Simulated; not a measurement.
An input meant for ZnMeH (CH4Zn) (charge 0, singlet).

```yaml
crystal:
  periodic: [true, true, true]
  atoms:
    - {symbol: Zn, position_ang: [-0.006829, 0.003758, -1.235160]}
    - {symbol: C, position_ang: [0.003829, -0.002029, 0.709500]}
    - {symbol: H, position_ang: [-0.447281, 0.918949, 1.107537]}
    - {symbol: H, position_ang: [1.031342, -0.071779, 1.096161]}
    - {symbol: H, position_ang: [-0.565971, -0.856969, 1.102636]}
    - {symbol: H, position_ang: [-0.015081, 0.008059, -2.780683]}
basis:
  gaussian: {orbitals: STO-3G}
hamiltonian: {xc: {name: BLYP}, pseudopotentials: {relativity: scalar}}
scf: {omitted_lower_state_checks: [starts]}
```

```sh
$ dft run in.yaml --threads 4 --pin off --events-out ev --progress --plain --max-ram 3916MiB
```

Shortened log:

```
Error: YAML parse error: error: line 2 column 3: crystal: missing field `lattice` (a structure is typed as `lattice` and `atoms`, a molecule's as `atoms` in Å alone, or read from a run's directory, `checkpoint`)
 --> <input>:2:3
1 | crystal:
2 |   periodic: [true, true, true]
3 |   atoms:
4 |     - {symbol: Zn, position_ang: [-0.006829, 0.003758, -1.235160]}
```

**Question.** What is wrong with this run?

**Answer.** The species is marked periodic without a cell. The input was rejected before any iteration.

The calculation behind this (6 atoms in its input) lasted 0.05 s of wall time on 4 threads of Arm Neoverse V1. The host was shared, so the time is rough. The program was a development build.
